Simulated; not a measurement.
Results of a calculation; reference values are marked as such.
Rn3+, configuration [Hg] 6p3.

Level of theory: Dirac Kohn-Sham, PBE, spin-unpolarised, spherical densities, point nucleus; open shells are shared between the two j in proportion to 2j + 1 (a radial shooting solver on a logarithmic mesh with Libxc functionals).

Energy parts (hartree):
part                       energy
total                 -23619.0416
kinetic                28039.1496
electron-nucleus      -60132.8799
Hartree                 8898.0774
exchange-correlation    -423.3886

Orbitals (lengths in bohr, moments of r in powers of bohr; <r^-3> diverges for s and p1/2; r(max) is where P^2 peaks; r(90%) holds 90 % of the orbital's charge):
| orbital | occ. | eigenvalue (hartree) | r(max) | r(90%) | <r^-3> | <1/r> | small-component weight |
|---|---|---|---|---|---|---|---|
| 1s1/2 | 2 | -3619.345 | 0.009112 | 0.0277 | - | 109.5 | 1.09e-01 |
| 2s1/2 | 2 | -659.3467 | 0.05362 | 0.0984 | - | 27.30 | 2.54e-02 |
| 2p1/2 | 2 | -634.2404 | 0.03889 | 0.0857 | - | 27.21 | 2.55e-02 |
| 2p3/2 | 4 | -533.1156 | 0.04708 | 0.0982 | 27700 | 21.08 | 2.21e-02 |
| 3s1/2 | 2 | -162.5468 | 0.1510 | 0.240 | - | 9.983 | 8.62e-03 |
| 3p1/2 | 2 | -151.1985 | 0.1403 | 0.231 | - | 9.884 | 8.56e-03 |
| 3p3/2 | 4 | -128.3252 | 0.1568 | 0.255 | 6674 | 8.273 | 7.57e-03 |
| 3d3/2 | 4 | -109.9819 | 0.1212 | 0.229 | 1178 | 8.175 | 7.46e-03 |
| 3d5/2 | 6 | -105.1956 | 0.1257 | 0.236 | 940.5 | 7.830 | 7.20e-03 |
| 4s1/2 | 2 | -39.62724 | 0.3379 | 0.511 | - | 4.258 | 3.03e-03 |
| 4p1/2 | 2 | -34.63219 | 0.3347 | 0.517 | - | 4.145 | 2.93e-03 |
| 4p3/2 | 4 | -28.88266 | 0.3674 | 0.566 | 1689 | 3.590 | 2.55e-03 |
| 4d3/2 | 4 | -20.82260 | 0.3569 | 0.583 | 274.6 | 3.400 | 2.34e-03 |
| 4d5/2 | 6 | -19.75192 | 0.3666 | 0.599 | 213.8 | 3.279 | 2.25e-03 |
| 4f5/2 | 6 | -9.23202 | 0.3187 | 0.635 | 49.66 | 2.975 | 1.90e-03 |
| 4f7/2 | 8 | -8.97323 | 0.3230 | 0.643 | 46.84 | 2.929 | 1.86e-03 |
| 5s1/2 | 2 | -8.53305 | 0.7206 | 1.09 | - | 1.823 | 8.84e-04 |
| 5p1/2 | 2 | -6.72513 | 0.7490 | 1.16 | - | 1.705 | 7.94e-04 |
| 5p3/2 | 4 | -5.52217 | 0.8227 | 1.28 | 350.3 | 1.503 | 6.70e-04 |
| 5d3/2 | 4 | -2.93244 | 0.9198 | 1.55 | 42.95 | 1.254 | 4.86e-04 |
| 5d5/2 | 6 | -2.76836 | 0.9464 | 1.60 | 32.86 | 1.210 | 4.59e-04 |
| 6s1/2 | 2 | -1.86688 | 1.618 | 2.53 | - | 0.7355 | 1.89e-04 |
| 6p1/2 | 1 | -1.40027 | 1.803 | 2.89 | - | 0.6424 | 1.47e-04 |
| 6p3/2 | 2 | -1.22260 | 1.999 | 3.19 | 51.40 | 0.5729 | 1.21e-04 |
| 7s1/2 | 0 | -0.67356 | 3.628 | 5.32 | - | 0.3371 | 5.06e-05 |
| 5f5/2 | 0 | -0.54333 | 1.778 | 3.97 | 1.418 | 0.5435 | 9.86e-05 |
| 5f7/2 | 0 | -0.53663 | 1.826 | 4.03 | 1.300 | 0.5320 | 9.44e-05 |

The highest occupied level is 6p3/2 at -33.269 eV. The density falls to 0.001 e/bohr^3 at r = 3.78 bohr. Summed over all electrons, <r^2> = 48.55 bohr^2, which gives a Langevin (diamagnetic) susceptibility term of -38.5 x 10^-6 cm^3/mol. For comparison, the ionisation energy in NIST's Atomic Spectra Database is 37 eV (theoretical). In exact Kohn-Sham theory the highest level is minus the ionisation energy, but local and semilocal functionals leave it too shallow, through self-interaction and a potential that decays too fast; potentials with the right tail come closer.

Beside tabulated values, note that spin-unpolarised runs miss the spin-polarisation part of the exchange energy of open shells.

The run behind this took 0.43 s of wall time on one thread (processor not recorded).
